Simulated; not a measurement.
Reactions of `C#[C][Ge]([CH3])([F])[F]`.

Program: an electronic-structure code. Geometries: PBE0-D4/def2-TZVP. ΔE: electronic, gas phase. CCSD(T)/CBS adds triple-zeta CCSD(T) − MP2 to the extrapolated MP2 energy (def2 sets, frozen cores). This one scheme is used for every species, atoms too. For atomizations the MP2-based limit and the directly extrapolated one differ by several kJ/mol either way, and by 10 to 25 for some Ge, Se and Sn compounds, so smaller differences from it don't rank the levels. DFT in def2-TZVPP. Open shells (•) are unrestricted, without spin–orbit coupling. Spin–orbit coupling would lower the free atoms: a little for C, F; clearly for Ge. For Br, Ge, Se outer-core shells are correlated without core-valence functions, so the limit isn't a true one: a few kJ/mol of doubt a bond, and 10 to 20 or more in all where bonds break to atoms. Scalar relativity is left out up to krypton. Each species was taken in one conformer, which may not be the lowest.

```json
{"reaction": "`C#[C][Ge]([CH3])([F])[F]` + CH₃SH → `C[S][Ge]([CH3])([F])[F]` + `C#C`", "r2SCAN-D4 (kcal/mol)": "-8.8", "CCSD(T)/CBS(def2) (kcal/mol)": "-7.8"}
{"reaction": "`C#[C][Ge]([CH3])([F])[F]` + HCl → `C#[C][Ge]([F])([F])[Cl]` + CH₄", "r2SCAN-D4 (kcal/mol)": "-16.9", "CCSD(T)/CBS(def2) (kcal/mol)": "-14.6"}
{"reaction": "`C#[C][Ge]([CH3])([F])[F]` + `CCCS` → `[CH3][Ge]([CH3])([F])[F]` + `C#CCCS`", "r2SCAN-D4 (kcal/mol)": "-3.5", "CCSD(T)/CBS(def2) (kcal/mol)": "-2.4"}
{"reaction": "`C#[C][Ge]([CH3])([F])[F]` → F• + `C#[C][Ge]([CH3])[F]`•", "r2SCAN-D4 (kcal/mol)": "131.3", "CCSD(T)/CBS(def2) (kcal/mol)": "137.3"}
{"reaction": "2 `C#[C][Ge]([CH3])([F])[F]` → `C#[C][Ge]([F])([F])[C]#C` + `[CH3][Ge]([CH3])([F])[F]`", "r2SCAN-D4 (kcal/mol)": "2.1", "CCSD(T)/CBS(def2) (kcal/mol)": "2.0"}
{"reaction": "`C#[C][Ge]([CH3])([F])[F]` + `[CH3][GeH]([OH])[SeH]` → `C[O][GeH]([CH3])[SeH]` + `C#[C][GeH]([F])[F]`", "r2SCAN-D4 (kcal/mol)": "26.1", "CCSD(T)/CBS(def2) (kcal/mol)": "26.7"}
{"reaction": "`C#[C][Ge]([CH3])([F])[F]` → 3 C• + 2 F• + Ge• + 4 H•", "r2SCAN-D4 (kcal/mol)": "982.4", "CCSD(T)/CBS(def2) (kcal/mol)": "982.5"}
{"reaction": "`C#[C][Ge]([CH3])([F])[F]` + H₂ → `C#[C][GeH]([F])[F]` + CH₄", "r2SCAN-D4 (kcal/mol)": "-3.8", "CCSD(T)/CBS(def2) (kcal/mol)": "-3.3"}
{"reaction": "`C#[C][Ge]([CH3])([F])[F]` + HBr → `[CH3][Ge]([F])([F])[Br]` + `C#C`", "r2SCAN-D4 (kcal/mol)": "-16.6", "CCSD(T)/CBS(def2) (kcal/mol)": "-15.2"}
{"reaction": "`C#[C][Ge]([CH3])([F])[F]` + `C#CC(=O)O` → `C#CC(=O)OC` + `C#[C][GeH]([F])[F]`", "r2SCAN-D4 (kcal/mol)": "21.8", "CCSD(T)/CBS(def2) (kcal/mol)": "22.4"}
```

Largest T1 diagnostic: 0.017, for `C#[C][Ge]([CH3])[F]`•.

Wall times of runs on species here (2 to 13 atoms): PBE0-D4/def2-TZVPP single point (20 runs), 0.05 to 15 s each on 2 to 4 threads, plus one NVIDIA H100 GPU for 2 of the runs; r2SCAN-D4/def2-TZVPP single point (20 runs), 0.2 to 13 s each on 2 to 4 threads, plus one NVIDIA H100 GPU for 2 of the runs; PBE0-D4/def2-TZVP relaxation (20 runs), 0.15 to 87 s each on 2 to 4 threads, plus one NVIDIA H100 GPU for 3 of the runs; CCSD(T)/def2-TZVPP single point (20 runs), 0.1 s to 8.4 min each on 2 to 4 threads, plus one NVIDIA H100 GPU for 3 of the runs; PBE0-D4/def2-TZVP vibrational analysis (18 runs), 0.15 s to 4.7 min each on 2 to 4 threads, plus one NVIDIA H100 GPU for 2 of the runs. They ran on various AMD EPYC, Arm Neoverse and Intel Xeon processors (where recorded). Some hosts and some GPUs were shared, so the times are rough. The program was a development build.
